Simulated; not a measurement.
Input (RI-MP2/def2-TZVPP): A basis named .json is the Basis Set Exchange file of that set.

Input:
```yaml
crystal:
  periodic: [false, false, false]
  atoms:
    - {symbol: Sb, position_ang: [-0.01789393, -0.02052109, 0.03712467]}
    - {symbol: H, position_ang: [-0.47119233, 1.33856049, -0.94307278]}
    - {symbol: H, position_ang: [1.38378293, -0.29198507, -0.95028532]}
basis:
  gaussian:
    orbitals: def2-TZVPP
    fitting: {mean_field: def2-universal-jkfit, correlation: def2-TZVPP-RIFIT.json}
total_charge: -1
magnetization: {spin_polarized: false}
correlation: {method: mp2, electrons: outside_noble_gas}
```

End of the output:

```
WARN dft: RAYON_NUM_THREADS=1 ignored (pool sized by the plan → 1); use --threads N
Functional definition: HF
integrals: 0.01 GiB planned
254 factors; integrals over basis functions are off by at most 1.2e0 eV
244 factors; integrals over basis functions are off by at most 7.1e-1 eV
mean field: 0.10 GiB planned
mean field evaluation 1: about -6541.4286 eV, gradient 1.2e1 eV
mean field evaluation 2: about -6541.9251 eV, gradient 5.6e0 eV
mean field evaluation 4: about -6542.0000 eV, gradient 2.9e-1 eV
mean field -6542.00067686 eV, -240.4140905471 hartree, gradient 1.3e-6 eV, S^2 0.000000; 0 other end points of the search recorded, 0 dependent functions left out
9 core orbitals not correlated
reference -6542.00067686 eV, -240.4140905471 hartree; 4, 4 occupied and 65, 65 virtual orbitals, 244 factors
second order -3.80948826 eV of doubles, -0.00000000 eV of singles
Total energy: -6545.81016511 eV, -240.5540866584 hartree
```
